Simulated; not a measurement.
Born–Oppenheimer molecular dynamics of BrH₅Sn (7 atoms, charge 0, multiplicity 1). It starts at the highest image of a converged band. Of that band: A vibrational analysis at the climbing image gives 2 clearly imaginary modes (1025i, 137i cm⁻¹): a point of higher order, so a lower path passes nearby.

The calculation used RKS PBE0/def2-SVP.

- ensemble: NVE (velocity Verlet)
- time step: 0.5 fs
- steps asked: 200
- starting velocities drawn for: 100 K
- seed: 5627

First frame:

```xyz
7
Properties=species:S:1:pos:R:3
Sn -0.579 -0.420 -0.163
Br 2.330 0.470 -0.415
H 0.030 -1.504 -1.326
H -1.030 -1.239 1.270
H -1.773 0.604 -0.836
H 0.954 1.010 0.547
H 0.066 1.080 0.923
```

(1) What does the run give?

(2) What happens to the structure?

(3) How do temperature and energy run in time?

Results:

(1) The run went to its last step.

| Item | Value |
| --- | --- |
| steps done | 200 |
| time covered | 100 fs |
| mean temperature over the second half | 2230 K |
| spread of the potential energy over the second half | 50.6 meV per atom |
| mean potential energy of the second half above the start | -196.6 meV per atom |

The conserved energy stayed within 0.048 meV per atom of its start (net change -0.0059 meV per atom), so the integration is sound. The kinetic energy rose, since the run started high on the potential surface and went downhill. It ends in pieces (BrH3Sn + H2), so much of that is their flight and rotation, not heat. A run of 0.1 ps of so small a system gives no equilibrium averages. The orbitals stay closed-shell, which can raise the energy where a bond breaks towards radicals; this wasn't checked here.

(2) Between its relaxed ends the band would form Sn1–H7, Br2–H6 and break Sn1–Br2, H6–H7. These pairs go: Sn1–H7 1.96 → 8.21 Å, Br2–H6 1.76 → 8.45 Å, Sn1–Br2 3.05 → 2.21 Å, H6–H7 0.97 → 0.77 Å. In the last frame they stand as before the step (other bonds may differ from the relaxed reactants and products). It ends as BrH3Sn + H2. Pairs count as bonded within 1.25 times the sum of covalent radii (0.12 Å more for H–H). This is one draw of velocities; another would differ in detail.

(3) 
```json
{"time (fs)": "0", "T (K)": "100", "potential energy less start (eV)": "0.000", "conserved less start (meV/atom)": "0.00"}
{"time (fs)": "8", "T (K)": "59", "potential energy less start (eV)": "0.027", "conserved less start (meV/atom)": "0.01"}
{"time (fs)": "16", "T (K)": "172", "potential energy less start (eV)": "-0.047", "conserved less start (meV/atom)": "0.01"}
{"time (fs)": "24", "T (K)": "815", "potential energy less start (eV)": "-0.462", "conserved less start (meV/atom)": "0.00"}
{"time (fs)": "32", "T (K)": "1566", "potential energy less start (eV)": "-0.947", "conserved less start (meV/atom)": "-0.02"}
{"time (fs)": "40", "T (K)": "1867", "potential energy less start (eV)": "-1.142", "conserved less start (meV/atom)": "-0.01"}
{"time (fs)": "48", "T (K)": "1979", "potential energy less start (eV)": "-1.214", "conserved less start (meV/atom)": "0.00"}
{"time (fs)": "56", "T (K)": "2126", "potential energy less start (eV)": "-1.309", "conserved less start (meV/atom)": "0.01"}
{"time (fs)": "64", "T (K)": "2511", "potential energy less start (eV)": "-1.558", "conserved less start (meV/atom)": "0.02"}
{"time (fs)": "72", "T (K)": "2955", "potential energy less start (eV)": "-1.845", "conserved less start (meV/atom)": "0.01"}
{"time (fs)": "80", "T (K)": "2734", "potential energy less start (eV)": "-1.702", "conserved less start (meV/atom)": "-0.01"}
{"time (fs)": "88", "T (K)": "1649", "potential energy less start (eV)": "-1.001", "conserved less start (meV/atom)": "0.04"}
{"time (fs)": "96", "T (K)": "1412", "potential energy less start (eV)": "-0.848", "conserved less start (meV/atom)": "0.02"}
```

Time of the run: 5.4 min on 2 threads of AMD EPYC 7R13 Processor (Zen 3), with other jobs on the host, peak memory 0.23 GiB.
